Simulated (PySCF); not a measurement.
3-phenylpropionitrile (N#CCCc1ccccc1, C₉H₉N)

Geometry:
```csv
atom,x (Å),y (Å),z (Å)
N1,-2.954,1.528,0.367
C2,-2.705,0.412,0.185
C3,-2.376,-0.984,-0.078
C4,-1.265,-1.153,-1.128
C5,0.062,-0.602,-0.679
C6,0.392,0.740,-0.896
C7,1.603,1.257,-0.439
C8,2.502,0.438,0.242
C9,2.184,-0.901,0.464
C10,0.972,-1.414,0.007
H11,-2.074,-1.453,0.873
H12,-3.296,-1.492,-0.409
H13,-1.582,-0.670,-2.065
H14,-1.170,-2.229,-1.339
H15,-0.310,1.390,-1.423
H16,1.845,2.307,-0.617
H17,3.453,0.842,0.597
H18,2.885,-1.551,0.994
H19,0.729,-2.467,0.180
```

Computed with PySCF 2.14.0, TDDFT CAM-B3LYP/aug-cc-pVDZ excited states, vertical, gas phase. Geometry: PBE0-D3(BJ)/def2-SVP.

Question: Give the one- and two-photon strengths of the lowest singlets.

Answer: δ for parallel linear polarisation; σ at the peak of a Lorentzian of half width 0.1 eV, single beam; Ω is circular over linear.
```
state  E (eV)      f  photon λ (nm)  δ (au)  σ (GM)     Ω                                  main
   S1    5.39  0.000            460    1.86    0.02  1.48  HOMO→LUMO+3 0.46, HOMO−1→LUMO+4 0.15
   S2    6.01  0.025            413    5.44    0.07  0.88    HOMO−1→LUMO+3 0.32, HOMO→LUMO 0.19
   S3    6.41  0.015            387     113    1.70  0.80      HOMO→LUMO 0.54, HOMO→LUMO+1 0.30
   S4    6.53  0.019            380    80.9    1.26  1.49  HOMO−1→LUMO 0.56, HOMO−1→LUMO+1 0.28
   S5    6.78  0.260            366     111    1.86  0.80  HOMO→LUMO+1 0.40, HOMO−1→LUMO+3 0.17
   S6    6.80  0.302            365    5.55    0.09  1.48  HOMO→LUMO+3 0.32, HOMO−1→LUMO+1 0.31
```

Among these, the strongest one-photon state is S6, the strongest two-photon state S5, with a dipole change of 1.2 D (relaxed, norm of the difference vector).

Timing: the PySCF run behind this (19 atoms in its input) took 3.3 min (wall time) on one thread of Intel Xeon at 2.7 GHz. The host was shared, so the time is rough.
